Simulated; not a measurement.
Reaction (formal exchange of groups at a C–O bond): `COC(C)(O)F` + `S[CH2][GaH2]` → `[CH3][GaH][CH2]S` + `CC(O)(O)F`

Isolated molecules relaxed with PBE0-D4/def2-TZVP; ΔE leaves out vibrations. CCSD(T)/CBS adds triple-zeta CCSD(T) − MP2 to the extrapolated MP2 energy (def2 sets, frozen cores). Functionals use def2-TZVPP. B3LYP here is the variant with VWN-RPA as its local correlation; programs differ in this. For Ga outer-core shells are correlated without core-valence functions, which leaves a few kJ/mol of doubt a bond. Scalar relativity is left out up to krypton. Each species was taken in one conformer, which may not be the lowest. Close contacts that the SMILES don't draw, and that count in the energies: Ga···S 2.62 Å in `S[CH2][GaH2]`; S···Ga 2.67 Å in `[CH3][GaH][CH2]S`.

`COC(C)(O)F`:

```xyz
13

C    -0.792    1.310    0.659
O    -1.063    0.329   -0.318
C    -0.153   -0.715   -0.389
C     1.272   -0.306   -0.661
O    -0.184   -1.502    0.738
F    -0.615   -1.447   -1.453
H    -1.687    1.926    0.734
H     0.050    1.948    0.368
H    -0.583    0.860    1.634
H     1.868   -1.201   -0.833
H     1.302    0.327   -1.547
H     1.689    0.231    0.190
H    -1.102   -1.762    0.879
```

`S[CH2][GaH2]`:

Cartesian coordinates in Å:
```
S 0.522 0.008 1.521
C -0.669 0.628 0.261
Ga 0.483 -0.238 -1.087
H 0.072 -1.256 1.572
H -0.608 1.714 0.309
H -1.678 0.297 0.492
H 0.247 -1.764 -1.349
H 1.632 0.612 -1.718
```

`[CH3][GaH][CH2]S`:

Z-matrix (Å, degrees):
```
C
Ga 1 1.965
H 1 1.094 2 109.8
H 1 1.091 2 111.3 3 -119.5
H 1 1.091 2 111.3 3 119.0
C 2 1.978 1 119.1 3 105.6
S 2 2.670 1 112.3 3 153.7
H 2 1.572 1 125.0 3 -79.6
H 6 1.090 2 114.8 1 -13.5
H 6 1.087 2 123.9 1 -153.2
H 7 1.344 2 84.0 1 145.2
```

`CC(O)(O)F`:

Cartesian coordinates in Å:
```
C 0.822 0.720 0.275
C -0.374 -0.139 -0.039
O -1.096 0.418 -1.046
O -0.071 -1.442 -0.393
F -1.160 -0.210 1.113
H 1.367 0.302 1.122
H 1.476 0.758 -0.595
H 0.493 1.727 0.527
H -1.736 -0.239 -1.343
H 0.279 -1.895 0.379
```

| level | ΔE (kcal/mol) | difference from CCSD(T)/CBS |
| --- | --- | --- |
| PBE-D4 | -20.1 | 1.1 |
| PBE0-D4 | -20.2 | 1.0 |
| B3LYP-D4 | -19.3 | 1.9 |
| ωB97X-V | -18.8 | 2.4 |
| B2PLYP | -20.3 | 0.9 |
| PBE | -20.3 | 0.9 |
| B3LYP | -19.7 | 1.5 |
| CCSD(T)/def2-TZVPP | -20.4 | 0.8 |
| HF/def2-QZVPP | -17.7 | 3.5 |
| MP2/CBS(def2) | -23.0 | -1.8 |
| CCSD(T)/CBS | -21.2 | 0 |

Largest T1 diagnostic among the species: 0.013.

In def2-TZVPP, CCSD(T) changes the Hartree–Fock value by −2.5 kcal/mol (the triples alone add −0.1 kcal/mol) and MP2 changes it by −4.4 kcal/mol.

CCSD(T)/CBS has its own doubt, a few kJ/mol and more with outer-core shells, so smaller differences from it don't rank the levels.

Wall-clock times of runs on species here (8 to 13 atoms): PBE-D4/def2-TZVPP single point (4 runs), 1.6 to 2.9 s each on 2 to 4 threads, plus one NVIDIA H100 GPU for one of the runs; B3LYP-D4/def2-TZVPP single point (4 runs), 1.5 to 6 s each on 2 to 4 threads, plus one NVIDIA H100 GPU for one of the runs; PBE0-D4/def2-TZVP relaxation (4 runs), 11 to 55 s each on 2 to 4 threads, plus one NVIDIA H100 GPU for one of the runs; PBE0-D4/def2-TZVP vibrational analysis (2 runs), 93 s to 2.6 min each on 2 to 4 threads. They ran on various AMD EPYC and Arm Neoverse processors (where recorded). Some hosts and some GPUs were shared, so the times are rough. The program was a development build.
